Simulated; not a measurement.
Results of a calculation; reference values are marked as such.
Species: Pd9+. Configuration: [Ar] 3d9 4s2 4p6 4d2 (not the ground configuration).

Code: a radial shooting solver on a logarithmic mesh with Libxc functionals. Model: scalar-relativistic Kohn-Sham, LDA (Slater exchange, Perdew-Wang correlation), spin-polarised, spherical densities, finite nucleus; open shells are filled with parallel spins first (spin-orbit coupling, left out, can overturn this in heavy ions); Fermi nuclear charge, rms radius 4.5318 fm.

Energy parts (eV):
| part | energy |
|---|---|
| total | -136192.895 |
| kinetic | 141277.340 |
| electron-nucleus | -322124.325 |
| Hartree | 48238.468 |
| exchange-correlation | -3584.378 |

Orbitals (lengths in bohr, moments of r in powers of bohr; r(max) is where P^2 peaks):
orbital  occ.  eigenvalue (eV)      <r^4>   r(max)
1s up       1        -24342.57  4.901e-06  0.02068
1s down     1        -24342.50  4.901e-06  0.02068
2s up       1        -3736.738  0.0008759   0.1170
2s down     1        -3734.134  0.0008751   0.1169
2p up       3        -3374.168  0.0006267  0.09343
2p down     3        -3372.129  0.0006257  0.09341
3s up       1        -831.5653    0.04008   0.3404
3s down     1        -828.8307    0.04014   0.3405
3p up       3        -712.5348    0.04243   0.3328
3p down     3        -709.7537    0.04250   0.3330
3d up       5        -525.1483    0.03940   0.2783
3d down     4        -521.9071    0.03958   0.2787
4s up       1        -251.5464      1.079   0.8174
4s down     1        -248.8195      1.084   0.8174
4p up       3        -213.8801      1.397   0.8574
4p down     3        -211.1787      1.408   0.8576
4d up       2        -156.6465      2.294   0.9297
4d down     0        -154.0281      2.340   0.9311

The highest occupied level is 4d up at -156.65 eV. The spin density at the nucleus is -2.611 e/bohr^3 (1s -0.507, 2s -4.791, 3s 2.550, 4s 0.137). The electron density at the nucleus is 1.355e+05 e/bohr^3 (large components only).

The run behind this took 0.33 s on one thread (processor not recorded).
